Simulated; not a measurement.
Cost and result for the atomization energy of CH8N2Si2, SMILES `C=N[SiH](N)[SiH3]` (13 atoms, 12 bonds).

```xyz
13

C     0.082    0.240    2.454
N     0.505   -0.233    1.368
Si   -0.438   -0.267   -0.109
N    -0.529   -1.815   -0.833
Si    0.640    1.199   -1.583
H     0.725    0.257    3.343
H    -0.929    0.656    2.594
H    -1.844    0.150    0.188
H     0.294   -2.241   -1.227
H    -1.152   -2.512   -0.456
H     1.916    0.599   -2.064
H    -0.219    1.477   -2.766
H     0.951    2.489   -0.910
```

Charge 0, multiplicity 1. The geometry is a stationary point of PBE0-D4/def2-TZVP. It is one conformer, not always the lowest. Program: an electronic-structure code. All runs use 4 threads of an Arm Neoverse V1 on a shared host. Times are those of one run each, without the atoms' runs, and a repeat can differ threefold. Electronic energies, without spin–orbit coupling; frozen cores. CCSD(T)/CBS adds CCSD(T) − MP2 in def2-TZVPP to the MP2 limit, and its time is that of the two runs behind it. T1 = 0.013. B3LYP takes the VWN-RPA correlation (the form of Gaussian; ORCA's B3LYP/G).

CCSD(T)/CBS is a level of theory with its own doubt, some kJ/mol a heavy atom from the limit and from the frozen cores, so smaller differences don't rank the functionals.

```tsv
level	functions	wall time	atomization (kcal/mol)	difference from CCSD(T)/CBS	per bond
PBE-D4/def2-TZVPP (with forces)	289	3.2 s	1078.4	13.5	1.1
PBE0-D4/def2-TZVPP	289	4.2 s	1060.0	-4.9	-0.4
r2SCAN-D4/def2-TZVPP (with forces)	289	6 s	1060.4	-4.5	-0.4
B3LYP-D4/def2-TZVPP (with forces)	289	6.5 s	1070.2	5.3	0.4
B2PLYP/def2-TZVPP	289	7.5 s	1053.3	-11.6	-1.0
ωB97X-V/def2-TZVPP	289	11 s	1072.9	8.0	0.7
ωB97M-V/def2-TZVPP (with forces)	289	15 s	1068.6	3.7	0.3
MP2/def2-QZVPP	551	34 s	1057.5	-7.4	-0.6
CCSD(T)/def2-TZVPP	289	4.3 min	1032.1	-32.8	-2.7
CCSD(T)/CBS(def2)	–	4.9 min	1064.9	0.0	0.0
```

In def2-TZVPP, CCSD(T) changes the Hartree–Fock value by +279.3 kcal/mol (the triples alone add +15.5 kcal/mol) and MP2 changes it by +285.0 kcal/mol; breaking electron pairs costs correlation energy, which Hartree–Fock lacks. The D4 term adds +11.1 kcal/mol with B3LYP and +5.9 kcal/mol with PBE0; it sums over pairs of atoms, weighted by their polarisabilities, and B3LYP, whose exchange is more repulsive, gets the larger term. From PBE to PBE0 (25 % exact exchange), in def2-TZVPP and without D4, the atomization energy moves by −17.4 kcal/mol: exact exchange takes away binding that semilocal exchange gives to molecules.
